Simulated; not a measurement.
The numbers below are computed, except where a source is named.
Cn, 112 electrons, occupied as [Rn] 5f14 6d10 7s2 (a chosen configuration; the ground configuration is not known).

Code: a radial shooting solver on a logarithmic mesh with Libxc functionals. Model: scalar-relativistic Kohn-Sham, SCAN, spin-polarised, spherical densities, finite nucleus; meta-GGA in the generalised Kohn-Sham scheme; Fermi nuclear charge, rms radius 6.07 fm (estimated from 0.836 A^(1/3) + 0.57 fm).

Energy parts (eV):
| part | energy |
|---|---|
| total | -1276653.37 |
| kinetic | 1689491.03 |
| electron-nucleus | -3402545.95 |
| Hartree | 455002.50 |
| exchange-correlation | -18600.95 |

Orbitals (lengths in bohr, moments of r in powers of bohr):
orbital  occ.  eigenvalue (eV)      <r^2>
1s          2        -192329.9  0.0001406
2s          2        -39194.21   0.002042
2p          6        -29443.55   0.002130
3s          2        -10516.79    0.01330
3p          6        -7910.293    0.01600
3d         10        -6322.601    0.01370
4s          2        -3007.384    0.05945
4p          6        -2163.115    0.07526
4d         10        -1556.446    0.08135
4f         14        -994.4439    0.07367
5s          2        -775.7097     0.2303
5p          6        -496.3663     0.3079
5d         10        -275.1526     0.3951
5f         14         -73.1110     0.5843
6s          2        -134.9024     0.9654
6p          6         -61.3043      1.532
6d         10          -8.3526      3.597
7s          2          -9.5171      6.916

The highest occupied level is 6d at -8.353 eV. Summed over all electrons, <r^2> = 78.05 bohr^2, which gives a Langevin (diamagnetic) susceptibility term of -61.8 x 10^-6 cm^3/mol. The electron density at the nucleus is 4.052e+07 e/bohr^3 (large components only).

The calculation behind this took 0.44 s (wall time) on one thread (processor not recorded).
